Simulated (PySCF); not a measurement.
C4F5, charge +1, singlet, geometry from GFN2-xTB (a state made from the parent by changing its charge), with bond 6-5 at 1.8 times its length; HF/STO-3G (PySCF).

Here is a job for PySCF.
```python
from pyscf import gto, scf

mol = gto.Mole()
mol.atom = '''
    F    -0.08417320    2.24926571    0.44693439
    C     0.06524787    1.02420408    0.18578024
    C     1.16150928    0.21199808   -0.15807597
    F     2.40910908    0.43970936   -0.32786846
    C     0.36619089   -0.94545810   -0.24449703
    F     0.76737952   -3.12643436   -0.73257049
    C    -0.93375350   -0.17042821    0.12707948
    F    -1.49815460   -0.50663220    1.27135491
    F    -1.85531776   -0.10544187   -0.81496303
'''
mol.basis = 'sto-3g'
mol.charge = 1
mol.verbose = 4
mol.build()

mf = scf.RHF(mol)
mf.kernel()
mo_i, mo_e, stable_i, stable_e = mf.stability(internal=True, external=True, return_status=True, nroots=6, tol=1e-6)
print('internally stable:', stable_i, ' externally stable:', stable_e)
if not stable_e:
    umf = mf.to_uhf() if not hasattr(mf, 'xc') else mf.to_uks()
    umf.scf_summary = {}
    umf.kernel(umf.make_rdm1(mo_e, umf.mo_occ))
mf.analyze()
```

### Question
What does PySCF print? Leave out banner, timings and long lists.

### Answer

```
PySCF version 2.14.0

[INPUT] verbose = 4
[INPUT] num. atoms = 9
[INPUT] num. electrons = 68
[INPUT] charge = 1
[INPUT] spin (= nelec alpha-beta = 2S) = 0
[INPUT] symmetry False subgroup None
[INPUT] Mole.unit = angstrom
[INPUT] Symbol           X                Y                Z      unit          X                Y                Z       unit  Magmom
[...]
nuclear repulsion = 441.691456300744
number of shells = 27
number of NR pGTOs = 135
number of NR cGTOs = 45
basis = sto-3g
ecp = {}

******** <class 'pyscf.scf.hf.RHF'> ********
method = RHF
initial guess = minao
damping factor = 0
level_shift factor = 0
DIIS = <class 'pyscf.scf.diis.CDIIS'>
diis_start_cycle = 1
diis_space = 8
diis_damp = 0
SCF conv_tol = 1e-09
SCF conv_tol_grad = None
SCF max_cycles = 50
direct_scf = True
direct_scf_tol = 1e-13
Set gradient conv threshold to 3.16228e-05
Initial guess from minao.
init E= -641.177721572663
cycle= 1 E= -638.320763111909  delta_E= 2.86  |g|= 1.19  |ddm|=  4.3
cycle= 2 E= -628.52539085667  delta_E=  9.8  |g|= 2.31  |ddm|= 5.83
cycle= 3 E= -638.676103697309  delta_E= -10.2  |g|= 0.475  |ddm|= 5.63
cycle= 4 E= -638.931315010641  delta_E= -0.255  |g|= 0.467  |ddm|= 0.96
cycle= 5 E= -638.929120931613  delta_E= 0.00219  |g|= 0.478  |ddm|= 0.166
cycle= 6 E= -638.911801505032  delta_E= 0.0173  |g|= 0.483  |ddm|= 0.0941
cycle= 7 E= -638.893518411775  delta_E= 0.0183  |g|= 0.477  |ddm|= 0.146
cycle= 8 E= -638.899284120661  delta_E= -0.00577  |g|= 0.473  |ddm|= 0.0524
cycle= 9 E= -638.902617631801  delta_E= -0.00333  |g|= 0.473  |ddm|= 0.0274
cycle= 10 E= -638.89756313847  delta_E= 0.00505  |g|= 0.477  |ddm|= 0.053
cycle= 11 E= -629.299833310485  delta_E=  9.6  |g|= 2.71  |ddm|= 5.29
cycle= 12 E= -639.03224895625  delta_E= -9.73  |g|= 0.404  |ddm|= 5.13
cycle= 13 E= -639.133111182925  delta_E= -0.101  |g|= 0.327  |ddm|= 0.639
cycle= 14 E= -639.15444343868  delta_E= -0.0213  |g|= 0.268  |ddm|= 0.136
cycle= 15 E= -639.186066320839  delta_E= -0.0316  |g|= 0.154  |ddm|= 0.279
cycle= 16 E= -639.199151842081  delta_E= -0.0131  |g|= 0.0586  |ddm|= 0.221
cycle= 17 E= -639.201423700944  delta_E= -0.00227  |g|= 0.0179  |ddm|= 0.108
cycle= 18 E= -639.201654329787  delta_E= -0.000231  |g|= 0.00833  |ddm|= 0.0432
cycle= 19 E= -639.201706182496  delta_E= -5.19e-05  |g|= 0.00201  |ddm|= 0.0238
cycle= 20 E= -639.201710448465  delta_E= -4.27e-06  |g|= 0.000659  |ddm|= 0.00764
cycle= 21 E= -639.20171085187  delta_E= -4.03e-07  |g|= 0.000249  |ddm|= 0.00228
cycle= 22 E= -639.201710945241  delta_E= -9.34e-08  |g|= 0.000152  |ddm|= 0.000952
cycle= 23 E= -639.201711001662  delta_E= -5.64e-08  |g|= 0.000115  |ddm|= 0.000691
cycle= 24 E= -639.201711060575  delta_E= -5.89e-08  |g|= 8.01e-05  |ddm|= 0.000951
cycle= 25 E= -639.201711100855  delta_E= -4.03e-08  |g|= 3.59e-05  |ddm|= 0.00116
cycle= 26 E= -639.201711108541  delta_E= -7.69e-09  |g|= 8.75e-06  |ddm|= 0.000669
cycle= 27 E= -639.201711108697  delta_E= -1.56e-10  |g|= 1.67e-06  |ddm|= 8.58e-05
Extra cycle  E= -639.201711108699  delta_E= -2.27e-12  |g|= 7.61e-07  |ddm|= 3.38e-06
converged SCF energy = -639.201711108699
rhf_internal: lowest eigs of H = [0.24136498 0.24376356 0.63831646 0.72050325 0.81351845 0.82388037]
<class 'pyscf.scf.hf.RHF'> wavefunction is stable in the internal stability analysis
rhf_real2complex: lowest eigs of H = [-0.00684065 -0.00663439  0.12388375  0.13350017  0.16594998  0.19089081]
<class 'pyscf.scf.hf.RHF'> wavefunction has an real -> complex instability
rhf_external: lowest eigs of H = [-0.38396385 -0.07470609 -0.07436213 -0.01077112  0.07606325  0.11610546]
<class 'pyscf.scf.hf.RHF'> wavefunction has an RHF/RKS -> UHF/UKS instability
internally stable: True  externally stable: False

******** <class 'pyscf.scf.uhf.UHF'> ********
method = UHF
initial guess = minao
damping factor = 0
level_shift factor = 0
DIIS = <class 'pyscf.scf.diis.CDIIS'>
diis_start_cycle = 1
diis_space = 8
diis_damp = 0
SCF conv_tol = 1e-09
SCF conv_tol_grad = None
SCF max_cycles = 50
[...]
cycle= 3 E= -639.344751306166  delta_E= -0.0124  |g|= 0.0381  |ddm|= 0.195
cycle= 4 E= -639.347745091787  delta_E= -0.00299  |g|= 0.0198  |ddm|= 0.106
cycle= 5 E= -639.349257878175  delta_E= -0.00151  |g|= 0.0177  |ddm|= 0.0651
cycle= 6 E= -639.349862721231  delta_E= -0.000605  |g|= 0.0177  |ddm|= 0.0263
cycle= 7 E= -639.348268046381  delta_E= 0.00159  |g|= 0.0175  |ddm|= 0.0699
cycle= 8 E= -639.336777509485  delta_E= 0.0115  |g|= 0.0478  |ddm|= 0.553
cycle= 9 E= -639.336210339661  delta_E= 0.000567  |g|= 0.0542  |ddm|= 0.0131
cycle= 10 E= -639.33766519958  delta_E= -0.00145  |g|= 0.0363  |ddm|= 0.0376
cycle= 11 E= -639.3349047417  delta_E= 0.00276  |g|= 0.0266  |ddm|= 0.272
cycle= 12 E= -639.33648401563  delta_E= -0.00158  |g|= 0.0354  |ddm|= 0.116
cycle= 13 E= -639.345190214888  delta_E= -0.00871  |g|= 0.0173  |ddm|= 0.501
cycle= 14 E= -639.34475811259  delta_E= 0.000432  |g|= 0.0158  |ddm|= 0.0272
cycle= 15 E= -639.350928725007  delta_E= -0.00617  |g|= 0.0592  |ddm|= 0.403
cycle= 16 E= -639.353126222261  delta_E= -0.0022  |g|= 0.0596  |ddm|= 0.116
cycle= 17 E= -639.353621809184  delta_E= -0.000496  |g|= 0.0486  |ddm|= 0.0328
cycle= 18 E= -639.354016753258  delta_E= -0.000395  |g|= 0.0547  |ddm|= 0.0516
cycle= 19 E= -639.351546323935  delta_E= 0.00247  |g|= 0.0928  |ddm|= 0.27
cycle= 20 E= -639.357933212331  delta_E= -0.00639  |g|= 0.0244  |ddm|= 0.147
cycle= 21 E= -639.357719597247  delta_E= 0.000214  |g|= 0.00922  |ddm|= 0.161
cycle= 22 E= -639.35800826954  delta_E= -0.000289  |g|= 0.00772  |ddm|= 0.0308
cycle= 23 E= -639.358491323736  delta_E= -0.000483  |g|= 0.00135  |ddm|= 0.117
cycle= 24 E= -639.358495776559  delta_E= -4.45e-06  |g|= 0.000953  |ddm|= 0.0246
cycle= 25 E= -639.358501942918  delta_E= -6.17e-06  |g|= 0.000144  |ddm|= 0.0114
cycle= 26 E= -639.358501984727  delta_E= -4.18e-08  |g|= 0.000123  |ddm|= 0.000429
cycle= 27 E= -639.358502042616  delta_E= -5.79e-08  |g|= 0.000114  |ddm|= 0.000907
cycle= 28 E= -639.358502097035  delta_E= -5.44e-08  |g|= 0.000108  |ddm|= 0.000523
cycle= 29 E= -639.358502165332  delta_E= -6.83e-08  |g|= 0.000106  |ddm|= 0.000466
cycle= 30 E= -639.358502326396  delta_E= -1.61e-07  |g|= 0.000104  |ddm|= 0.00111
cycle= 31 E= -639.358502695555  delta_E= -3.69e-07  |g|= 9.72e-05  |ddm|= 0.00268
cycle= 32 E= -639.358503448121  delta_E= -7.53e-07  |g|= 8.45e-05  |ddm|= 0.00627
cycle= 33 E= -639.358504246401  delta_E= -7.98e-07  |g|= 6.66e-05  |ddm|= 0.00872
cycle= 34 E= -639.358504708553  delta_E= -4.62e-07  |g|= 4.42e-05  |ddm|= 0.0076
cycle= 35 E= -639.358504960685  delta_E= -2.52e-07  |g|= 2e-05  |ddm|= 0.00879
cycle= 36 E= -639.358504976465  delta_E= -1.58e-08  |g|= 8.58e-06  |ddm|= 0.00206
cycle= 37 E= -639.358504977782  delta_E= -1.32e-09  |g|= 3.3e-06  |ddm|= 0.00062
cycle= 38 E= -639.358504977852  delta_E= -6.98e-11  |g|= 1.52e-06  |ddm|= 0.000111
Extra cycle  E= -639.35850497786  delta_E= -7.73e-12  |g|= 9.49e-07  |ddm|= 3.24e-06
converged SCF energy = -639.35850497786  <S^2> = 1.40485  2S+1 = 2.5728195
**** SCF Summaries ****
Total Energy =                        -639.201711108699442
Nuclear Repulsion Energy =             441.691456300743880
One-electron Energy =                -1755.038017381717054
Two-electron Energy =                  674.144849972273732
Two-electron Coulomb Energy =          745.116993819293612
DFT Exchange-Correlation Energy =      -70.972143847019879
**** MO energy ****
[...]
 ** Mulliken pop on meta-lowdin orthogonal AOs  **
 ** Mulliken pop  **
 ** Mulliken atomic charges  **
charge of    0F =      0.08470
charge of    1C =      0.26988
charge of    2C =      0.09744
charge of    3F =      0.01259
charge of    4C =      0.11870
charge of    5F =      0.23444
charge of    6C =      0.27778
charge of    7F =     -0.04777
charge of    8F =     -0.04777

WARN: System has nonzero charge 1; the dipole moment is origin-dependent.
Location of origin: [0. 0. 0.]

Dipole moment(X, Y, Z, Debye):  1.47226, -1.30828, -0.50362
```
